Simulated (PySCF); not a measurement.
# A survey of ²⁹Si NMR shifts

All values are calculated (PySCF 2.14): GFN2-xTB geometry, shielding tensors at PBE0/pcSseg-1 (GIAO). No solvent, a single conformation, no relativistic terms, one averaged value for each set of equivalent atoms.

Shieldings were converted by a linear fit to measured shifts: ²⁹Si: δ = 279.94 − 0.822σ (rms 8.9 ppm, 72 shifts, 25.8 ppm with the 6 outliers that the fit left out vs TMS, solution or neat liquid). Occasional misses reach two or three times the rms, and more in compound classes unlike the fitted ones.

Give the ²⁹Si shifts of `CN(C)c1snnc1[SiH3]`, `CC(C)([SiH3])CN[SiH2][SiH3]`, `C#C[SiH2][Si](O)(O)[SiH3]`, `CC[Si]([SiH3])([SiH3])N(C)C`, `CN(C)[SiH2]C[SiH2]C[SiH3]`, `CC[Si@H](O)S`, `CC[Si](C)(C)N([SiH3])[SiH3]`.

Results:


```tsv
compound	environment	δ (ppm)
CN(C)c1snnc1[SiH3]	silicon bonded to C, 3 H	-74.2
[CH3:1][C:2]([CH3:3])([SiH3:4])[CH2:5][NH:6][SiH2:7][SiH3:8]	Si7: silicon bonded to N, Si, 2 H	-50.6
[CH3:1][C:2]([CH3:3])([SiH3:4])[CH2:5][NH:6][SiH2:7][SiH3:8]	Si4: silicon bonded to C, 3 H	-55.4
[CH3:1][C:2]([CH3:3])([SiH3:4])[CH2:5][NH:6][SiH2:7][SiH3:8]	Si8: silicon bonded to Si, 3 H	-107.7
[CH:1]#[C:2][SiH2:3][Si:4]([OH:5])([OH:6])[SiH3:7]	Si4: silicon bonded to 2 O, 2 Si	9.4
[CH:1]#[C:2][SiH2:3][Si:4]([OH:5])([OH:6])[SiH3:7]	Si3: silicon bonded to C, Si, 2 H	-96.0
[CH:1]#[C:2][SiH2:3][Si:4]([OH:5])([OH:6])[SiH3:7]	Si7: silicon bonded to Si, 3 H	-110.0
[CH3:1][CH2:2][Si:3]([SiH3:4])([SiH3:5])[N:6]([CH3:7])[CH3:8]	Si3: silicon bonded to C, N, 2 Si	-12.5
[CH3:1][CH2:2][Si:3]([SiH3:4])([SiH3:5])[N:6]([CH3:7])[CH3:8]	Si4/5: silicon bonded to Si, 3 H (×2)	-109.8
[CH3:1][N:2]([CH3:3])[SiH2:4][CH2:5][SiH2:6][CH2:7][SiH3:8]	Si4: silicon bonded to C, N, 2 H	-26.0
[CH3:1][N:2]([CH3:3])[SiH2:4][CH2:5][SiH2:6][CH2:7][SiH3:8]	Si6: silicon bonded to 2 C, 2 H	-43.3
[CH3:1][N:2]([CH3:3])[SiH2:4][CH2:5][SiH2:6][CH2:7][SiH3:8]	Si8: silicon bonded to C, 3 H	-69.8
CC[Si@H](O)S	silicon bonded to C, O, S, H	-5.3
[CH3:1][CH2:2][Si:3]([CH3:4])([CH3:5])[N:6]([SiH3:7])[SiH3:8]	Si3: silicon bonded to 3 C, N	1.2
[CH3:1][CH2:2][Si:3]([CH3:4])([CH3:5])[N:6]([SiH3:7])[SiH3:8]	Si7/8: silicon bonded to N, 3 H (×2)	-50.2
```

Run times: 7 timed runs behind this (PBE0/pcSseg-1 NMR shielding; inputs of 13 to 25 atoms) took 20 s to 3.9 min of wall time each (median 2 min), on one thread of various Arm Neoverse and Intel Xeon processors. The hosts were shared with other jobs.
